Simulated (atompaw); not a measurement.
## Pseudopotential generation for zirconium: PAW (atompaw), PBE, scalar-relativistic.

atompaw 4.2.0.5 input, output lines left out:

```
Zr 40
GGA-PBE scalarrelativistic loggrid 1500 logderivrange -2 5 176
5 5 4 0 0 0
5 0 1.75
5 1 0.25
4 2 2
0 0 0
c
c
c
c
v
c
c
c
v
c
v
3
3.00 2.80 2.35 2.35
y
0.25
n
y
0.3
n
y
0.1
n
y
0.4
y
2.6
n
custom polynom gramschmidtortho besselshape
bessel
3.00
3.00
3.00
3.00
3.00
3.00
3.00
3.00
```

What the tests gave:

```json
{
  "Cutoffs needed": "10 Ry and 15 Ry (the cutoffs (Ry, on a coarse ladder) from which the occupation-weighted sum of valence levels, in a spherical-Bessel basis at the reference potential, stays within 10 and 1 mRy of its value at 400 Ry)",
  "Ghost test": "ghost states, extra bound levels that the all-electron valence spectrum of the same l lacks: s at -23.7 eV, p at -23.7 eV; a true bound ghost makes a file unfit for plane-wave use (spherical-Bessel basis up to 400 Ry, 20 bohr box)",
  "Lowest eigenvalue of the overlap operator": "0.21 (s channel)",
  "Overlap eigenvalues printed by atompaw (projector basis)": "0.000202, 0.209, 0.573, 0.827, 4.07, 4.44, 6.45, 50",
  "Share of each valence orbital outside the PAW sphere": "5s 68 %, 5p 89 %, 4d 21 %"
}
```

Generation and tests took about 4.9 s on one core of a shared server CPU.
